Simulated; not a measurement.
Po42+, 42 electrons, occupied as [Kr] 4d6. All-electron calculation, scalar-relativistic Kohn-Sham, LDA (Slater exchange, VWN5 correlation), spin-polarised, spherical densities, finite nucleus; open shells are filled with parallel spins first (spin-orbit coupling, left out, can overturn this in heavy ions); Fermi nuclear charge, rms radius 5.5628 fm. Program: a radial shooting solver on a logarithmic mesh with Libxc functionals.

Radial electron density D(r) = 4 pi r^2 rho(r):

r (bohr)   D(r) (e/bohr)  spin D(r)
0.0007593          9.340  -0.000173
0.0008561          11.12  -0.000206
0.0009653          13.20  -0.000244
0.001088           15.64  -0.000288
0.001227           18.47  -0.000339
0.001384           21.75  -0.000397
0.00156            25.52  -0.000464
0.001759           29.83  -0.000539
0.001983           34.71  -0.000624
0.002236           40.20  -0.000718
0.002521           46.29  -0.000820
0.002842           52.98  -0.000931
0.003205           60.22   -0.00105
0.003613           67.91   -0.00117
0.004074           75.91   -0.00129
0.004593           84.03   -0.00140
0.005179           92.00   -0.00150
0.005839           99.52   -0.00157
0.006584           106.2   -0.00160
0.007423           111.7   -0.00155
0.00837            115.7   -0.00138
0.009437           117.9  -0.000994
0.01064            118.1  -0.000221
0.012              116.6    0.00125
0.01353            113.6    0.00398
0.01525            110.0    0.00898
0.0172             106.7     0.0180
0.01939            105.0     0.0341
0.02186            106.0     0.0621
0.02465            110.5      0.110
0.02779            118.8      0.189
0.03133            130.1      0.318
0.03533            142.4      0.520
0.03983            153.1      0.824
0.04491            159.5       1.26
0.05063            159.6       1.86
0.05709            153.1       2.64
0.06437            142.2       3.55
0.07258            131.0       4.53
0.08183            124.4       5.39
0.09226            125.2       5.91
0.104              132.7       5.83
0.1173             142.1       5.00
0.1322             145.9       3.45
0.1491             138.2       1.61
0.1681             118.6      0.216
0.1895             92.96      0.154
0.2137             70.50       2.01
0.241              58.29       5.66
0.2717             56.63       10.1
0.3063             59.32       13.6
0.3454             58.46       14.8
0.3894             50.04       13.4
0.4391             35.96       10.0
0.495              21.30       6.22
0.5582             10.24       3.15
0.6293             3.934       1.28
0.7096             1.182      0.411
0.8               0.2715      0.101
0.902            0.04633     0.0185
1.017           0.005689    0.00244
1.147          0.0004842   0.000222

D(r) has 4 maxima, at r = 0.0101, 0.0479, 0.130, 0.321 bohr, and minima at 0.0199, 0.0859, 0.261 bohr, inside which lie 1.87, 10.98, 29.23 electrons.

Timing: the calculation behind this took 0.16 s (wall time) on one thread (processor not recorded).
